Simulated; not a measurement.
Input (MP2/def2-TZVP):

Input:
```yaml
crystal:
  periodic: [false, false, false]
  atoms:
    - {symbol: Ge, position_ang: [-0.00000000, -0.00000000, -1.22905116]}
    - {symbol: Br, position_ang: [0.00000000, 0.00000000, 1.12370392]}
basis:
  gaussian:
    orbitals: def2-TZVP
magnetization: {spin_polarized: true, initial_magnetization: 1}
correlation: {method: mp2, electrons: outside_noble_gas}
relax: {f_tol: 0.003, max_steps: 100}
```

End of the output:

```
integrals: 0.06 GiB planned
673 factors; integrals over basis functions are off by at most 2.8e-4 eV
mean field: 0.39 GiB planned
mean field evaluation 64: about -126473.2428 eV, gradient 1.5e-4 eV
mean field -126473.24277607 eV, -4647.8059453777 hartree, gradient 2.0e-6 eV, S^2 0.765857; 5 other end points of the search recorded, 0 dependent functions left out
28 core orbitals not correlated
reference -126473.24277607 eV, -4647.8059453777 hartree; 6, 5 occupied and 62, 63 virtual orbitals, 673 factors
densities: 0.29 GiB planned
second order -6.17861248 eV of doubles, -0.00000000 eV of singles
the calculation of the forces begins
Total energy: -126479.42138856 eV, -4648.0330051985 hartree
Atom 0 at     0.000000    -0.000000    -1.220731 Å, force    -0.000000    -0.000000     0.000007 eV/Å
Atom 1 at    -0.000000     0.000000     1.115384 Å, force     0.000000     0.000000    -0.000007 eV/Å
Dipole moment:     0.000000    -0.000000    -0.344713 e Å
Checks for a lower state left out: cluster_reference
```
